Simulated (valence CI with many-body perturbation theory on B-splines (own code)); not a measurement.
# Which ion has this spectrum?

A relativistic CI+MBPT calculation for an atom or ion with 15 electrons gives these levels (eV):

| J | Parity | E | g |
| --- | --- | --- | --- |
| 3/2 | odd | 0.0 | 1.30 |
| 3/2 | even | 420.1 | 0.76 |
| 5/2 | even | 1108.3 | 1.17 |
| 3/2 | odd | 3838.7 | 1.43 |
| 5/2 | odd | 3854.5 | 1.16 |
| 1/2 | odd | 3884.8 | 0.61 |
| 5/2 | even | 4179.7 | 1.41 |
| 3/2 | even | 4224.2 | 1.12 |
| 1/2 | even | 4234.7 | 1.79 |
| 5/2 | even | 4246.0 | 0.94 |
| 3/2 | even | 4256.0 | 0.88 |
| 1/2 | even | 4256.0 | 0.30 |
| 7/2 | even | 4264.5 | 0.97 |
| 5/2 | even | 4331.4 | 1.11 |

The energies are calculated, and their last digits are not significant.

Task: Which is it?
A. Ts102+
B. Og103+
C. Fl99+
D. Mc100+

Result: A. Ts102+, ground level (3s^2 3p1/2^2 3p3/2) J=3/2.

Time and hardware: the calculation behind this needed 2.4 min on one thread of Intel Xeon Platinum 8559C (Emerald Rapids). The host was shared with other jobs.
